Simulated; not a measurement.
Isolated molecules relaxed with PBE0-D4/def2-TZVP; ΔE leaves out vibrations. CBS: MP2 limit from def2 TZ/QZ plus the TZ coupled-cluster correction, frozen cores. This one scheme is used for every species. DFT in def2-TZVPP. For Ge outer-core shells are correlated without core-valence functions, which leaves a few kJ/mol of doubt a bond. Scalar relativity is left out up to krypton. Each species was taken in one conformer, which may not be the lowest.

Reaction (substitution at a C–B bond): `CC(C)BCl` + `CC(C)[O][Ge][OH]` → `CC(C)[O][Ge][O]C(C)C` + `BCl`

| level | ΔE (kJ/mol) |
| --- | --- |
| ωB97X-V | 60.4 |
| SCS-MP2/def2-TZVPP | 59.7 |
| CCSD/def2-TZVPP | 60.7 |
| MP2/CBS(def2) | 69.6 |

Problem. What does CCSD(T)/CBS give? (An estimate is asked.)

Solution. Computed: +63.9 kJ/mol. The listed levels differ from it by -3.5, -4.2, -3.2, 5.7 kJ/mol.

Largest T1 diagnostic among the species: 0.014.

The D4 term adds −3.2 kJ/mol with B3LYP and −2.7 kJ/mol with PBE0; it sums over pairs of atoms, weighted by their polarisabilities, and B3LYP, whose exchange is more repulsive, gets the larger term. In def2-TZVPP, CCSD(T) changes the Hartree–Fock value by +8.6 kJ/mol (the triples alone add −0.7 kJ/mol) and MP2 changes it by +14.3 kJ/mol.

B3LYP here is the variant with VWN-RPA as its local correlation; programs differ in this.

CCSD(T)/CBS has its own doubt, a few kJ/mol and more with outer-core shells, so smaller differences from it don't rank the levels.

Wall times of runs on species here (4 to 23 atoms): PBE0-D4/def2-TZVPP single point (4 runs), 0.55 to 3.2 s each on 2 to 4 threads, plus one NVIDIA H100 GPU for 2 of the runs; PBE0-D4/def2-TZVP vibrational analysis (2 runs), 3.1 s to 3.2 min each on 2 to 4 threads. They ran on AMD EPYC 7R13 or Arm Neoverse V1 (where recorded). Some hosts and some GPUs were shared, and the program was a development build.
